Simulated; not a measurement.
**Molecular dynamics of CH$_{8}$O$_{2}$Si**

The input (input.yaml):

```yaml
crystal:
  periodic: [false, false, false]
  atoms:
    - { symbol: Si, position_ang: [-0.801885, 0.586254, 0.004487] }
    - { symbol: H, position_ang: [0.993835, 0.818642, -0.12803] }
    - { symbol: O, position_ang: [-0.484758, -1.049424, 0.285298] }
    - { symbol: C, position_ang: [0.682542, -1.580566, 0.873197] }
    - { symbol: H, position_ang: [-2.190724, 0.375934, -0.543668] }
    - { symbol: H, position_ang: [-0.889116, 1.496294, 1.194423] }
    - { symbol: H, position_ang: [0.621182, 1.396781, -0.995136] }
    - { symbol: O, position_ang: [-0.382761, 1.78436, -1.462809] }
    - { symbol: H, position_ang: [1.604428, -1.060452, 0.518792] }
    - { symbol: H, position_ang: [0.656953, -1.498568, 1.983746] }
    - { symbol: H, position_ang: [0.759019, -2.655859, 0.60839] }
    - { symbol: H, position_ang: [-0.568716, 1.386602, -2.338492] }
basis:
  gaussian: { orbitals: def2-SVP }
hamiltonian:
  xc: pbe
  dispersion: d4
md:
  timestep: 0.5
  n_steps: 200
  ensemble: nve
  temperature: 100.0
  initial_velocities: maxwell_boltzmann
  seed: 4298
```

Command:

```bash
$ dft run input.yaml --threads 2 --pin off --max-ram 3072MiB --backend cpu --events-out ev --progress --plain --runs-dir out
```

It starts at the highest image of a converged band. Of that band: Neighbouring images differ by up to 1.5 eV, so the band resolves the path poorly. A vibrational analysis at the climbing image gives one clearly imaginary mode, 1070i cm⁻¹: a first-order saddle point.

Output, in part (step lines, the closing report, with atoms numbered from 0):

```
md step     0: t =     0.00 fs  T =   100.0 K  F+E_penalty+E_count = -13121.56156738 eV  E_kin = 0.129260 eV  conserved = -13121.43230738 eV  (28 SCF iters)
md step     1: t =     0.50 fs  T =    98.1 K  F+E_penalty+E_count = -13121.55905954 eV  E_kin = 0.126786 eV  conserved = -13121.43227345 eV  (31 SCF iters)
md step     2: t =     1.00 fs  T =    92.7 K  F+E_penalty+E_count = -13121.55195168 eV  E_kin = 0.119772 eV  conserved = -13121.43217918 eV  (31 SCF iters)
md step     3: t =     1.50 fs  T =    84.9 K  F+E_penalty+E_count = -13121.54173458 eV  E_kin = 0.109682 eV  conserved = -13121.43205295 eV  (31 SCF iters)
md step     4: t =     2.00 fs  T =    76.2 K  F+E_penalty+E_count = -13121.53041487 eV  E_kin = 0.098487 eV  conserved = -13121.43192771 eV  (32 SCF iters)
md step     5: t =     2.50 fs  T =    68.2 K  F+E_penalty+E_count = -13121.51997872 eV  E_kin = 0.088144 eV  conserved = -13121.43183422 eV  (32 SCF iters)
md step     6: t =     3.00 fs  T =    62.0 K  F+E_penalty+E_count = -13121.51190773 eV  E_kin = 0.080116 eV  conserved = -13121.43179217 eV  (31 SCF iters)
md step     7: t =     3.50 fs  T =    58.1 K  F+E_penalty+E_count = -13121.50686487 eV  E_kin = 0.075058 eV  conserved = -13121.43180714 eV  (31 SCF iters)
[... lines left out ...]
Total energy: -13122.34761602 eV, -482.2373802421 hartree
Atom 0 at    -0.948072     0.263089     0.456234 Å, force     0.080266     0.130454    -0.135765 eV/Å
Atom 1 at     0.175629     1.200721    -0.072777 Å, force    -0.417437    -0.382919     0.315367 eV/Å
Atom 2 at    -0.488015    -1.335265     0.591260 Å, force     0.442071    -0.132963    -0.111694 eV/Å
Atom 3 at     0.737838    -1.904448     1.038572 Å, force    -0.904067     0.110708    -0.446208 eV/Å
Atom 4 at    -2.068258     0.248788    -0.558688 Å, force     0.090434     0.128968     0.164985 eV/Å
Atom 5 at    -1.464467     0.734938     1.803269 Å, force     0.107138     0.183192    -0.204972 eV/Å
Atom 6 at    -0.623719     3.469797    -2.964120 Å, force    -0.295455     0.296717    -0.079401 eV/Å
Atom 7 at    -0.024343     2.777040    -2.656286 Å, force    -0.189423    -0.715113     1.125933 eV/Å
Atom 8 at     1.619367    -1.409475     0.632454 Å, force     0.572671     0.508310    -0.398061 eV/Å
Atom 9 at     0.826753    -1.870221     2.128472 Å, force    -0.027250    -0.167247     0.633012 eV/Å
Atom 10 at     0.758904    -2.940911     0.668835 Å, force     0.050907    -0.338983     0.161277 eV/Å
Atom 11 at    -0.460281     2.470090    -1.807942 Å, force     0.490146     0.378875    -1.024474 eV/Å
Dipole moment:    -0.082523     0.081416     0.282258 e Å
```

The steps, from the saved trajectory:

```json
{"time (fs)": "0.0", "T (K)": "100", "potential energy less start (eV)": "0.000", "conserved less start (meV/atom)": "0.00"}
{"time (fs)": "3.0", "T (K)": "62", "potential energy less start (eV)": "0.050", "conserved less start (meV/atom)": "0.04"}
{"time (fs)": "6.0", "T (K)": "52", "potential energy less start (eV)": "0.062", "conserved less start (meV/atom)": "0.02"}
{"time (fs)": "9.0", "T (K)": "36", "potential energy less start (eV)": "0.083", "conserved less start (meV/atom)": "0.04"}
{"time (fs)": "12.0", "T (K)": "56", "potential energy less start (eV)": "0.057", "conserved less start (meV/atom)": "0.02"}
{"time (fs)": "15.0", "T (K)": "71", "potential energy less start (eV)": "0.038", "conserved less start (meV/atom)": "0.04"}
{"time (fs)": "18.0", "T (K)": "120", "potential energy less start (eV)": "-0.026", "conserved less start (meV/atom)": "0.01"}
{"time (fs)": "21.0", "T (K)": "167", "potential energy less start (eV)": "-0.086", "conserved less start (meV/atom)": "0.03"}
{"time (fs)": "24.0", "T (K)": "227", "potential energy less start (eV)": "-0.164", "conserved less start (meV/atom)": "0.02"}
{"time (fs)": "27.0", "T (K)": "288", "potential energy less start (eV)": "-0.243", "conserved less start (meV/atom)": "0.01"}
{"time (fs)": "30.0", "T (K)": "361", "potential energy less start (eV)": "-0.337", "conserved less start (meV/atom)": "0.03"}
{"time (fs)": "33.0", "T (K)": "393", "potential energy less start (eV)": "-0.379", "conserved less start (meV/atom)": "0.01"}
{"time (fs)": "36.0", "T (K)": "409", "potential energy less start (eV)": "-0.399", "conserved less start (meV/atom)": "0.01"}
{"time (fs)": "39.0", "T (K)": "437", "potential energy less start (eV)": "-0.435", "conserved less start (meV/atom)": "0.03"}
{"time (fs)": "42.0", "T (K)": "442", "potential energy less start (eV)": "-0.442", "conserved less start (meV/atom)": "0.02"}
{"time (fs)": "45.0", "T (K)": "482", "potential energy less start (eV)": "-0.494", "conserved less start (meV/atom)": "0.00"}
{"time (fs)": "48.0", "T (K)": "511", "potential energy less start (eV)": "-0.531", "conserved less start (meV/atom)": "0.04"}
{"time (fs)": "51.0", "T (K)": "529", "potential energy less start (eV)": "-0.555", "conserved less start (meV/atom)": "0.02"}
{"time (fs)": "54.0", "T (K)": "573", "potential energy less start (eV)": "-0.612", "conserved less start (meV/atom)": "0.01"}
{"time (fs)": "57.0", "T (K)": "617", "potential energy less start (eV)": "-0.669", "conserved less start (meV/atom)": "0.02"}
{"time (fs)": "60.0", "T (K)": "638", "potential energy less start (eV)": "-0.695", "conserved less start (meV/atom)": "0.03"}
{"time (fs)": "63.0", "T (K)": "703", "potential energy less start (eV)": "-0.779", "conserved less start (meV/atom)": "-0.02"}
{"time (fs)": "66.0", "T (K)": "692", "potential energy less start (eV)": "-0.764", "conserved less start (meV/atom)": "0.06"}
{"time (fs)": "69.0", "T (K)": "750", "potential energy less start (eV)": "-0.841", "conserved less start (meV/atom)": "0.00"}
{"time (fs)": "72.0", "T (K)": "747", "potential energy less start (eV)": "-0.836", "conserved less start (meV/atom)": "0.00"}
{"time (fs)": "75.0", "T (K)": "733", "potential energy less start (eV)": "-0.818", "conserved less start (meV/atom)": "0.03"}
{"time (fs)": "78.0", "T (K)": "745", "potential energy less start (eV)": "-0.833", "conserved less start (meV/atom)": "0.02"}
{"time (fs)": "81.0", "T (K)": "741", "potential energy less start (eV)": "-0.829", "conserved less start (meV/atom)": "0.00"}
{"time (fs)": "84.0", "T (K)": "735", "potential energy less start (eV)": "-0.820", "conserved less start (meV/atom)": "0.03"}
{"time (fs)": "87.0", "T (K)": "746", "potential energy less start (eV)": "-0.835", "conserved less start (meV/atom)": "0.00"}
{"time (fs)": "90.0", "T (K)": "710", "potential energy less start (eV)": "-0.788", "conserved less start (meV/atom)": "0.03"}
{"time (fs)": "93.0", "T (K)": "733", "potential energy less start (eV)": "-0.818", "conserved less start (meV/atom)": "0.00"}
{"time (fs)": "96.0", "T (K)": "707", "potential energy less start (eV)": "-0.784", "conserved less start (meV/atom)": "0.04"}
{"time (fs)": "99.0", "T (K)": "711", "potential energy less start (eV)": "-0.790", "conserved less start (meV/atom)": "0.01"}
```

The run went to its last step. The conserved energy stayed within 0.067 meV per atom of its start (net change 0.032 meV per atom), so the integration is sound. The kinetic energy rose, since the run started high on the potential surface and went downhill. It ends in pieces (CH6OSi + H2O), so much of that is their flight and rotation, not heat. A run of 0.1 ps of so small a system gives no equilibrium averages. The orbitals stay closed-shell, which can raise the energy where a bond breaks towards radicals; this wasn't checked here.

Between its relaxed ends the band would form Si1–O8, H2–H7 and break Si1–H2, H7–O8. These pairs go: Si1–O8 1.94 → 4.11 Å, H2–H7 1.11 → 3.76 Å, Si1–H2 1.82 → 1.56 Å, H7–O8 1.17 → 0.97 Å. In the last frame they stand as before the step (other bonds may differ from the relaxed reactants and products). It ends as CH6OSi + H2O. Pairs count as bonded within 1.25 times the sum of covalent radii (0.12 Å more for H–H).

Last frame:

```xyz
12
Properties=species:S:1:pos:R:3
Si -0.948 0.263 0.456
H 0.176 1.201 -0.073
O -0.488 -1.335 0.591
C 0.738 -1.904 1.039
H -2.068 0.249 -0.559
H -1.464 0.735 1.803
H -0.624 3.470 -2.964
O -0.024 2.777 -2.656
H 1.619 -1.409 0.632
H 0.827 -1.870 2.128
H 0.759 -2.941 0.669
H -0.460 2.470 -1.808
```

Run time: 5.4 min on 2 threads of AMD EPYC 7R13 Processor (Zen 3), with other jobs on the host, peak memory 0.17 GiB.
